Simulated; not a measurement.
Cf, 98 electrons, occupied as [Rn] 5f10 7s2.

Method: scalar-relativistic Kohn-Sham, r2SCAN, spin-unpolarised, spherical densities, finite nucleus; meta-GGA in the generalised Kohn-Sham scheme; Fermi nuclear charge, rms radius 5.84 fm (estimated from 0.836 A^(1/3) + 0.57 fm); hard spherical wall at 3 bohr; computed with a radial shooting solver on a logarithmic mesh with Libxc functionals.

Energy parts (eV):
total: -895612.32
kinetic: 1083265.71
electron-nucleus: -2297006.52
Hartree: 332588.47
exchange-correlation: -14459.98

Orbitals (lengths in bohr, moments of r in powers of bohr; r(max) is where P^2 peaks; r(90%) holds 90 % of the orbital's charge):
orbital  occ.  eigenvalue (eV)    r(max)  r(90%)
1s          2        -135608.5  0.007210  0.0231
2s          2        -26009.91   0.04368  0.0815
2p          6        -21092.64   0.03806  0.0809
3s          2        -6697.064    0.1241   0.197
3p          6        -5347.922    0.1285   0.210
3d         10        -4285.396    0.1055   0.198
4s          2        -1759.521    0.2757   0.413
4p          6        -1318.732    0.2975   0.452
4d         10        -912.0282    0.3002   0.479
4f         14        -496.1274    0.2582   0.485
5s          2        -384.5461    0.5650   0.834
5p          6        -245.1879    0.6304   0.951
5d         10        -107.6755    0.7046    1.13
5f         10          15.8230    0.8804    1.82
6s          2         -39.1139     1.203    1.88
6p          6          -6.9533     1.464    2.18
6d          0          26.1922     1.843    2.40
6f          0          67.2632     2.166    2.52
7s          2          40.9997     2.194    2.54
7p          0          67.6508     2.312    2.58

The highest occupied level is 7s at 41.000 eV. The configuration is held as typed, so some empty levels lie below it. The density falls to 0.001 e/bohr^3 at r = 2.91 bohr. Summed over all electrons, <r^2> = 58.08 bohr^2, which gives a Langevin (diamagnetic) susceptibility term of -46 x 10^-6 cm^3/mol.

Time and hardware: the calculation behind this took 0.14 s (wall time) on one thread (processor not recorded).
